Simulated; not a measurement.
Consider the cleavage of the Si–Ge bond: `F[SiH2][GeH2][SiH3]` + `O=C(O)O` → `O=C(O)O[SiH3]` + `F[SiH2][GeH3]`.

Program: an electronic-structure code. Geometries: PBE0-D4/def2-TZVP. ΔE: electronic, gas phase. CBS: MP2 limit from def2 TZ/QZ plus the TZ coupled-cluster correction, frozen cores. Functionals use def2-TZVPP. B3LYP here is the variant with VWN-RPA as its local correlation; programs differ in this. For Ge outer-core shells are correlated without core-valence functions, which leaves a few kJ/mol of doubt a bond. Scalar relativity is left out up to krypton. Each species was taken in one conformer, which may not be the lowest.

```json
{"level": "PBE-D4", "ΔE (kcal/mol)": "-8.9", "difference from CCSD(T)/CBS": "4.9"}
{"level": "r2SCAN-D4", "ΔE (kcal/mol)": "-12.5", "difference from CCSD(T)/CBS": "1.3"}
{"level": "PBE0-D4", "ΔE (kcal/mol)": "-10.0", "difference from CCSD(T)/CBS": "3.8"}
{"level": "B3LYP-D4", "ΔE (kcal/mol)": "-13.6", "difference from CCSD(T)/CBS": "0.2"}
{"level": "ωB97X-V", "ΔE (kcal/mol)": "-14.0", "difference from CCSD(T)/CBS": "-0.2"}
{"level": "ωB97M-V", "ΔE (kcal/mol)": "-14.2", "difference from CCSD(T)/CBS": "-0.4"}
{"level": "B2PLYP", "ΔE (kcal/mol)": "-14.8", "difference from CCSD(T)/CBS": "-1.0"}
{"level": "PBE", "ΔE (kcal/mol)": "-9.1", "difference from CCSD(T)/CBS": "4.7"}
{"level": "r2SCAN", "ΔE (kcal/mol)": "-12.6", "difference from CCSD(T)/CBS": "1.2"}
{"level": "PBE0", "ΔE (kcal/mol)": "-10.3", "difference from CCSD(T)/CBS": "3.5"}
{"level": "B3LYP", "ΔE (kcal/mol)": "-14.0", "difference from CCSD(T)/CBS": "-0.2"}
{"level": "HF/def2-TZVPP", "ΔE (kcal/mol)": "-18.8", "difference from CCSD(T)/CBS": "-5.0"}
{"level": "MP2/def2-TZVPP", "ΔE (kcal/mol)": "-14.7", "difference from CCSD(T)/CBS": "-0.9"}
{"level": "SCS-MP2/def2-TZVPP", "ΔE (kcal/mol)": "-16.0", "difference from CCSD(T)/CBS": "-2.2"}
{"level": "CCSD/def2-TZVPP", "ΔE (kcal/mol)": "-14.5", "difference from CCSD(T)/CBS": "-0.7"}
{"level": "CCSD(T)/def2-TZVPP", "ΔE (kcal/mol)": "-14.0", "difference from CCSD(T)/CBS": "-0.2"}
{"level": "HF/def2-QZVPP", "ΔE (kcal/mol)": "-19.4", "difference from CCSD(T)/CBS": "-5.6"}
{"level": "MP2/def2-QZVPP", "ΔE (kcal/mol)": "-14.8", "difference from CCSD(T)/CBS": "-1.0"}
{"level": "SCS-MP2/def2-QZVPP", "ΔE (kcal/mol)": "-16.1", "difference from CCSD(T)/CBS": "-2.3"}
{"level": "HF/CBS(def2)", "ΔE (kcal/mol)": "-19.5", "difference from CCSD(T)/CBS": "-5.7"}
{"level": "MP2/CBS(def2)", "ΔE (kcal/mol)": "-14.5", "difference from CCSD(T)/CBS": "-0.7"}
{"level": "CCSD/CBS(def2)", "ΔE (kcal/mol)": "-14.3", "difference from CCSD(T)/CBS": "-0.5"}
{"level": "CCSD(T)/CBS", "ΔE (kcal/mol)": "-13.8", "difference from CCSD(T)/CBS": "0"}
```

Largest T1 diagnostic among the species: 0.014.

In def2-TZVPP, CCSD(T) changes the Hartree–Fock value by +4.8 kcal/mol (the triples alone add +0.5 kcal/mol) and MP2 changes it by +4.1 kcal/mol. From PBE to PBE0 (25 % exact exchange), in def2-TZVPP and without D4, ΔE moves by −1.2 kcal/mol.

CCSD(T)/CBS has its own doubt, a few kJ/mol and more with outer-core shells, so smaller differences from it don't rank the levels.

Wall-clock times of runs on species here (6 to 11 atoms): PBE-D4/def2-TZVPP single point (4 runs), 1.2 to 3.3 s each on 2 to 4 threads; r2SCAN-D4/def2-TZVPP single point (4 runs), 2.5 to 6.5 s each on 2 to 4 threads; B97M-V/def2-TZVPP single point (3 runs), 4 to 12 s each on 2 threads; wB97M-V/def2-TZVPP single point (4 runs), 5.5 to 16 s each on 2 to 4 threads; PBE0-D4/def2-TZVP relaxation (4 runs), 11 to 40 s each on 2 to 4 threads; PBE0-D4/def2-TZVP vibrational analysis (3 runs), 41 s to 2.8 min each on 2 threads. They ran on various Arm Neoverse and Intel Xeon processors (where recorded). Some hosts were shared, so the times are rough. The program was a development build.
